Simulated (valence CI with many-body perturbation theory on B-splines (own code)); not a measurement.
## Mc¹¹⁰⁺: one-electron terms

Computed by valence CI with perturbative core correlation (CI+MBPT): three valence electrons over a frozen Dirac-Fock core [He], a basis of 11 s, 11 p, 9 d, 7 f, 5 g, 2 h, 1 i functions for each j, with the one-electron correlation potential Σ1, the two-electron term Σ2, the three-electron term Σ3, Breit, model QED; selected CI, second order for the rest (own B-spline code, finite nucleus).

No measured spectrum was set against this ion. As an estimate, large intervals hold to a few tenths of a per cent, small ones and those within an open d or f shell to about a per cent. The start configuration was taken from a lighter ion of the sequence.

These are the spectroscopic orbitals of the CI (the correlating ones are not listed), shaped by the core and the other valence electrons. h is the expectation value of the core's Dirac-Fock operator, without the valence repulsion; Σ1 is computed up to l = 3 at one energy for each symmetry, that of its lowest orbital but kept below the first core excitation, so for empty shells it is not the orbital's own correlation shift; Breit and QED include the response of the core.

| Orbital | h (hartree) | Σ1 (cm⁻¹) | Breit (cm⁻¹) | QED (cm⁻¹) | ⟨r⟩ (bohr) |
| --- | --- | --- | --- | --- | --- |
| 2s1/2 | -2187.1 | -2697 | 677518 | 995844 | 0.03715 |
| 3s1/2 | -906.9 | -765 | 177632 | 275726 | 0.09229 |
| 4s1/2 | -485.26 | -304 | 66806 | 108813 | 0.1747 |
| 5s1/2 | -300.12 | -149 | 32320 | 53155 | 0.2841 |
| 2p1/2 | -2179.1 | -12543 | 1439578 | 277460 | 0.02836 |
| 3p1/2 | -905.21 | -3149 | 345475 | 56578 | 0.08384 |
| 4p1/2 | -484.66 | -1218 | 122168 | 21213 | 0.1664 |
| 5p1/2 | -299.84 | -590 | 58418 | 10170 | 0.2760 |
| 2p3/2 | -1672.9 | -2327 | 222855 | 188527 | 0.04139 |
| 3p3/2 | -754.5 | -630 | 70010 | 50451 | 0.1033 |
| 4p3/2 | -422.66 | -256 | 48315 | 20421 | 0.1927 |
| 5p3/2 | -268.83 | -128 | 24520 | 10207 | 0.3091 |
| 3d3/2 | -753.57 | -246 | 8790 | 5662 | 0.08577 |
| 4d3/2 | -422.26 | -115 | 4985 | 3741 | 0.1754 |
| 5d3/2 | -268.62 | -60.8 | 2206 | 2179 | 0.2920 |
| 3d5/2 | -723.17 | -151 | 2285 | 15448 | 0.09131 |
| 4d5/2 | -409.24 | -69.0 | 1328 | 7605 | 0.1822 |
| 5d5/2 | -261.95 | -36.5 | 682 | 4118 | 0.3003 |
| 4f5/2 | -409.2 | -14.9 | 46.7 | -1376 | 0.1555 |
| 5f5/2 | -261.93 | -8.8 | 39.4 | -611 | 0.2737 |
| 4f7/2 | -403.23 | -12.3 | 14.0 | 1520 | 0.1591 |
| 5f7/2 | -258.85 | -7.1 | 11.9 | 864 | 0.2779 |
| 5g7/2 | -258.85 |  | 0.2 | -496 | 0.2420 |
| 5g9/2 | -257.06 |  | 0.1 | 396 | 0.2447 |

Among the shells of the start configuration 2s2 2p1, Σ1 is largest in size for 2p1/2, where it is 0.0026 % of h.

Lowest root of each symmetry, sizes in configuration state functions:

```
   J  Parity  Roots  Reference  Variational  Second order  Change by selected CI (cm⁻¹)  Change by second order (cm⁻¹)
 1/2    even     16         50         9870          5275                        -57783                              0
 3/2    even     19         70        17527         13732                        -27375                              0
 5/2    even     14         66        19216         24376                        -28455                             -1
 7/2    even      4         41         9088         14975                        -17234                             -2
 9/2    even      2         23         6087         12129                        -17222                             -2
 1/2     odd     15         48         9803          3877                        -50033                              0
 3/2     odd     21         72        18749         15409                        -30653                              0
 5/2     odd     12         62        18411         21338                        -23256                             -2
 7/2     odd      5         43         9905         18382                        -20264                             -3
 9/2     odd      1         20         4732          8385                        -16758                             -1
11/2     odd      1          8         4135          7051                        -16756                             -1
```

Run time: the calculation behind this needed 1.9 min of wall time on one thread of Arm Neoverse V1. The host was shared with other jobs.
